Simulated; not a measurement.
Input (SVWN5/def2-TZVPD):

Input:
```yaml
crystal:
  periodic: [false, false, false]
  atoms:
    - {symbol: Sb, position_ang: [0.21348782, 0.15155298, -0.00564657]}
    - {symbol: F, position_ang: [-1.38497171, -0.98317830, 0.03663131]}
    - {symbol: F, position_ang: [-1.11370954, 1.75804384, 0.09439721]}
    - {symbol: F, position_ang: [1.28891696, -1.63366576, -0.09903129]}
basis:
  gaussian:
    orbitals: def2-TZVPD
hamiltonian:
  xc: {name: SVWN5}
total_charge: -1
magnetization: {spin_polarized: true, initial_magnetization: 1}
output: {forces: true}
```

End of the output:

```
WARN dft: RAYON_NUM_THREADS=1 ignored (pool sized by the plan → 1); use --threads N
Functional definition: SVWN5
integrals: 0.08 GiB planned
1004 factors; their error is unknown
mean field: 0.74 GiB planned
mean field evaluation 1: about -14634.4167 eV, gradient 1.5e1 eV
mean field evaluation 2: about -14633.2154 eV, gradient 2.5e1 eV
mean field evaluation 4: about -14635.1083 eV, gradient 1.1e0 eV
mean field evaluation 8: about -14635.1092 eV, gradient 1.4e-1 eV
mean field evaluation 16: about -14635.1092 eV, gradient 3.8e-5 eV
mean field -14635.10924584 eV, -537.8303447512 hartree, gradient 2.4e-5 eV, S^2 0.751114; 0 other end points of the search recorded, 0 dependent functions left out
the calculation of the forces begins
reference -14635.10928703 eV, -537.8303462651 hartree; 26, 25 occupied and 150, 151 virtual orbitals, 1004 factors
Total energy: -14635.10928703 eV, -537.8303462651 hartree
Atom 0 at     0.213488     0.151553    -0.005647 Å, force    -0.275772    -0.195768     0.007294 eV/Å
Atom 1 at    -1.384972    -0.983178     0.036631 Å, force     0.258166     0.183270    -0.006828 eV/Å
Atom 2 at    -1.113710     1.758044     0.094397 Å, force     0.198058    -0.260916    -0.015469 eV/Å
Atom 3 at     1.288917    -1.633666    -0.099031 Å, force    -0.180452     0.273415     0.015004 eV/Å
Dipole moment:     0.335956     0.238492    -0.008886 e Å
```
